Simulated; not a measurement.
Reactions of C2H7NTe (`CNC[TeH]`).

Program: an electronic-structure code. Geometries: PBE0-D4/def2-TZVP. ΔE: electronic, gas phase. CBS: MP2 limit from def2 TZ/QZ plus the TZ coupled-cluster correction, frozen cores. This one scheme is used for every species, atoms too. Functionals use def2-TZVPP. No spin–orbit coupling; open shells (•) take unrestricted orbitals. Spin–orbit coupling would lower the free atoms: a little for C; strongly for Te. def2 core potentials past Kr. Bonds to Ge, Se, Te are less sure, by a few kJ/mol each and by 10 to 20 or more in all where they break to atoms, as the def2 sets lack core-valence functions. Scalar relativity is left out up to krypton. One conformer a species, not always the lowest.

```tsv
reaction	CCSD(T)/CBS(def2) (kJ/mol)
`CNC[TeH]` + PH₃ → `P[TeH]` + dimethylamine	?
`CNC[TeH]` + `C[O][GeH3]` → `[GeH3][O]C[TeH]` + dimethylamine	?
`CNC[TeH]` + H₂Se → `CNC[SeH]` + H₂Te	12
`CNC[TeH]` + HCl → `ClC[TeH]` + CH₃NH₂	12
`CNC[TeH]` + H–F → `FC[TeH]` + CH₃NH₂	37
`CNC[TeH]` + `C=C[Si](N)(O)Cl` → `C=C[Si](N)(Cl)OC` + `NC[TeH]`	28
`CNC[TeH]` + `BO` → `OB[TeH]` + dimethylamine	-83
`CNC[TeH]` + `OC=S` → `OC(=S)[TeH]` + dimethylamine	-5
`CNC[TeH]` + `[SiH3]S` → `CNCS[SiH3]` + H₂Te	6
`CNC[TeH]` → 2 C• + 7 H• + N• + Te•	?
```

Task: Fill in the missing values. (Best estimate.)

Result: The calculation gave: `CNC[TeH]` + PH₃ → `P[TeH]` + dimethylamine: -64.3 kJ/mol; `CNC[TeH]` + `C[O][GeH3]` → `[GeH3][O]C[TeH]` + dimethylamine: +0.3 kJ/mol; `CNC[TeH]` → 2 C• + 7 H• + N• + Te•: +3743.3 kJ/mol.

Largest T1 diagnostic: 0.018, for `OC=S`.

Wall-clock times of runs on species here (2 to 15 atoms): PBE0-D4/def2-TZVPP single point (23 runs), 0.15 to 7 s each on 2 to 4 threads, plus one NVIDIA H100 GPU for 2 of the runs; PBE0-D4/def2-TZVP vibrational analysis (18 runs), 1.2 s to 2.3 min each on 2 to 4 threads. They ran on various AMD EPYC, Arm Neoverse and Intel Xeon processors (where recorded). Some hosts and some GPUs were shared with other jobs. The program was a development build.
